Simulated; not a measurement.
Basis sets compared for BCl2Et (C₂H₅BCl₂). The state is a singlet with charge 0. Geometry r2SCAN-D4/def2-SVP. The program on 4 threads of Intel Xeon on a shared host; times are rough, and most runs start from earlier orbitals.

Cartesian coordinates in Å:
```
B -1.2906 -0.3991 0.2451
Cl -2.0965 0.4403 1.5690
Cl -2.2778 -0.9213 -1.1177
C 0.2596 -0.5839 0.2399
C 0.9296 0.6755 -0.3473
H 0.5398 -1.4649 -0.3608
H 0.6252 -0.7459 1.2680
H 2.0255 0.5703 -0.3585
H 0.6008 0.8577 -1.3828
H 0.6846 1.5712 0.2451
```

Binding counts from free atoms (B doublet, Cl doublet, C triplet, H doublet) in the same basis, without a counterpoise term.

```csv
level,functions,energy (Eh),HOMO (eV),LUMO (eV),binding per atom (eV),wall time
PBE-D4/def2-SVP,103,-1023.6764,-7.26,-1.95,4.10,2.1 s
PBE-D4/def2-TZVP,197,-1024.1051,-7.44,-2.25,4.05,4.8 s
r2SCAN-D4/def2-TZVP,197,-1024.5034,-7.76,-1.94,3.99,6.5 s
PBE0-D4/def2-SVP,103,-1023.7779,-8.72,-1.05,4.05,3.1 s
PBE0-D4/def2-TZVP,197,-1024.1999,-8.82,-1.30,4.00,7 s
```

Question: Estimate the rows for PBE-D4/def2-TZVPD, r2SCAN-D4/def2-TZVPD, PBE0-D4/def2-TZVPD.

Answer: 
| level | functions | energy (Eh) | HOMO (eV) | LUMO (eV) | binding per atom (eV) | wall time |
| --- | --- | --- | --- | --- | --- | --- |
| PBE-D4/def2-TZVPD | 248 | -1024.1065 | -7.48 | -2.33 | 4.05 | 5.5 s |
| r2SCAN-D4/def2-TZVPD | 248 | -1024.5043 | -7.78 | -2.00 | 3.99 | 8 s |
| PBE0-D4/def2-TZVPD | 248 | -1024.2010 | -8.85 | -1.38 | 4.00 | 7.5 s |
